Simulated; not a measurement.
Results of a calculation; reference values are marked as such.
Species: Rn LX. Configuration: [Ar] 3d9. Code: a radial shooting solver on a logarithmic mesh with Libxc functionals. Model: Dirac Kohn-Sham, BLYP, spin-unpolarised, spherical densities, point nucleus; open shells are shared between the two j in proportion to 2j + 1.

Normalised radial functions P(r) = r R(r) (large component), r in bohr:

```
   r/bohr * 2p1/2, o 3p1/2, + 4p1/2 (the largest magnitude, 4.12, reaches the edge; | marks zero, & curves that meet)
0.0007354                             &*
0.0008291                             &*
0.0009349                             &*
 0.001054                             &*
 0.001179                             +&
 0.001329                             +&
 0.001499                             +&
  0.00169                             +o*
  0.00189                             |&*
 0.002131                             |&*
 0.002403                             |&*
 0.002688                             |&*
  0.00303                             |& *
 0.003417                             |+o*
 0.003852                             |+o *
 0.004309                             |+o *
 0.004858                             |+o  *
 0.005477                             | +o *
 0.006176                             | +o  *
 0.006908                             | + o  *
 0.007788                             |  +o   *
 0.008781                             |  + o   *
 0.009901                             |  + o    *
  0.01107                             |   + o     *
  0.01249                             |   +  o     *
  0.01408                             |    +  o      *
  0.01575                             |    +  o        *
  0.01775                             |    +   o        *
  0.02002                             |     +   o         *
  0.02257                             |     +   o           *
  0.02525                             |     +    o            *
  0.02846                             |     +    o             *
  0.03209                             |     +    o              *
  0.03618                             |     +   o                *
  0.04047                             |    +   o                 *
  0.04563                             |   +   o                  *
  0.05145                             | +  o                   *
  0.05755                             +  o                    *
  0.06489                           +o|                    *
  0.07316                        o+   |                  *
  0.08249                    o  +     |              *
  0.09226                 o   +       |           *
    0.104              o     +        |        *
   0.1173            o       +        |      *
   0.1322           o         +       |   *
   0.1479           o            +    |  *
   0.1668            o              + | *
    0.188              o              |* +
    0.212                 o           *      +
   0.2371                    o        *          +
   0.2674                       o     *            +
   0.3015                         o   *             +
   0.3372                           o *            +
   0.3802                            o*          +
   0.4286                             &        +
   0.4833                             &     +
   0.5406                             &   +
   0.6095                             & +
   0.6872                             &+
   0.7748                             &
   0.8667                             &
   0.9771                             &
```

2p1/2: eigenvalue -20882 eV, 0 radial nodes, <r> = 0.0508 bohr, 90 % of the charge inside 0.0854 bohr. 3p1/2: eigenvalue -7496.7 eV, 1 radial node at r = 0.0630 bohr, <r> = 0.149 bohr, 90 % of the charge inside 0.224 bohr. 4p1/2 (empty): eigenvalue -3804.3 eV, 2 radial nodes at r = 0.0586, 0.175 bohr, <r> = 0.305 bohr, 90 % of the charge inside 0.438 bohr.

The run behind this took 0.12 s of wall time on one thread (processor not recorded).
